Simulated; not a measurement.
`[BH2][GeH2][C](C)=N` → `[GeH2]` + `BC(C)=N`  (germylene formation by 1,1-elimination)

Program: an electronic-structure code. Geometries: PBE0-D4/def2-TZVP. ΔE: electronic, gas phase. CCSD(T)/CBS adds triple-zeta CCSD(T) − MP2 to the extrapolated MP2 energy (def2 sets, frozen cores). Functionals use def2-TZVPP. B3LYP here is the variant with VWN-RPA as its local correlation; programs differ in this. For Ge outer-core shells are correlated without core-valence functions, which leaves a few kJ/mol of doubt a bond. Scalar relativity is left out up to krypton. One conformer a species, not always the lowest.

```json
{"level": "PBE-D4", "ΔE (kJ/mol)": "140.0", "difference from CCSD(T)/CBS": "-5.2"}
{"level": "r2SCAN-D4", "ΔE (kJ/mol)": "152.5", "difference from CCSD(T)/CBS": "7.3"}
{"level": "PBE0-D4", "ΔE (kJ/mol)": "147.1", "difference from CCSD(T)/CBS": "1.9"}
{"level": "B3LYP-D4", "ΔE (kJ/mol)": "122.5", "difference from CCSD(T)/CBS": "-22.7"}
{"level": "ωB97X-V", "ΔE (kJ/mol)": "144.5", "difference from CCSD(T)/CBS": "-0.7"}
{"level": "ωB97M-V", "ΔE (kJ/mol)": "128.8", "difference from CCSD(T)/CBS": "-16.4"}
{"level": "B2PLYP", "ΔE (kJ/mol)": "127.8", "difference from CCSD(T)/CBS": "-17.4"}
{"level": "PBE", "ΔE (kJ/mol)": "131.1", "difference from CCSD(T)/CBS": "-14.1"}
{"level": "r2SCAN", "ΔE (kJ/mol)": "150.0", "difference from CCSD(T)/CBS": "4.8"}
{"level": "PBE0", "ΔE (kJ/mol)": "139.2", "difference from CCSD(T)/CBS": "-6.0"}
{"level": "B3LYP", "ΔE (kJ/mol)": "108.4", "difference from CCSD(T)/CBS": "-36.8"}
{"level": "HF/def2-TZVPP", "ΔE (kJ/mol)": "105.0", "difference from CCSD(T)/CBS": "-40.2"}
{"level": "MP2/def2-TZVPP", "ΔE (kJ/mol)": "162.1", "difference from CCSD(T)/CBS": "16.9"}
{"level": "SCS-MP2/def2-TZVPP", "ΔE (kJ/mol)": "146.4", "difference from CCSD(T)/CBS": "1.2"}
{"level": "CCSD/def2-TZVPP", "ΔE (kJ/mol)": "142.5", "difference from CCSD(T)/CBS": "-2.7"}
{"level": "CCSD(T)/def2-TZVPP", "ΔE (kJ/mol)": "148.1", "difference from CCSD(T)/CBS": "2.9"}
{"level": "HF/def2-QZVPP", "ΔE (kJ/mol)": "102.7", "difference from CCSD(T)/CBS": "-42.5"}
{"level": "MP2/def2-QZVPP", "ΔE (kJ/mol)": "159.6", "difference from CCSD(T)/CBS": "14.4"}
{"level": "SCS-MP2/def2-QZVPP", "ΔE (kJ/mol)": "144.3", "difference from CCSD(T)/CBS": "-0.9"}
{"level": "HF/CBS(def2)", "ΔE (kJ/mol)": "102.4", "difference from CCSD(T)/CBS": "-42.8"}
{"level": "MP2/CBS(def2)", "ΔE (kJ/mol)": "159.2", "difference from CCSD(T)/CBS": "14.0"}
{"level": "CCSD/CBS(def2)", "ΔE (kJ/mol)": "139.6", "difference from CCSD(T)/CBS": "-5.6"}
{"level": "CCSD(T)/CBS", "ΔE (kJ/mol)": "145.2", "difference from CCSD(T)/CBS": "0"}
```

Largest T1 diagnostic among the species: 0.015.

The D4 term adds +14.1 kJ/mol with B3LYP and +7.9 kJ/mol with PBE0; it sums over pairs of atoms, weighted by their polarisabilities, and B3LYP, whose exchange is more repulsive, gets the larger term. In def2-TZVPP, CCSD(T) changes the Hartree–Fock value by +43.1 kJ/mol (the triples alone add +5.6 kJ/mol) and MP2 changes it by +57.1 kJ/mol.

CCSD(T)/CBS has its own doubt, a few kJ/mol and more with outer-core shells, so smaller differences from it don't rank the levels.

Wall-clock times of runs on species here (3 to 13 atoms): PBE-D4/def2-TZVPP single point (3 runs), 0.6 to 9.5 s each on 2 threads, plus one NVIDIA H100 GPU for one of the runs; B3LYP-D4/def2-TZVPP single point (3 runs), 0.7 to 7 s each on 2 threads, plus one NVIDIA H100 GPU for one of the runs; B97M-V/def2-TZVPP single point (2 runs), 1.7 to 11 s each on 2 threads; wB97M-V/def2-TZVPP single point (3 runs), 2 to 15 s each on 2 threads, plus one NVIDIA H100 GPU for one of the runs; MP2/def2-QZVPP single point (2 runs), 19 to 38 s each on 2 threads, plus one NVIDIA H100 GPU for one of the runs; PBE0-D4/def2-TZVP vibrational analysis (2 runs), 3 s to 2.3 min each on 2 threads. They ran on AMD EPYC 7R13 or Arm Neoverse V1 (where recorded). Some hosts and some GPUs were shared, so the times are rough. The program was a development build.
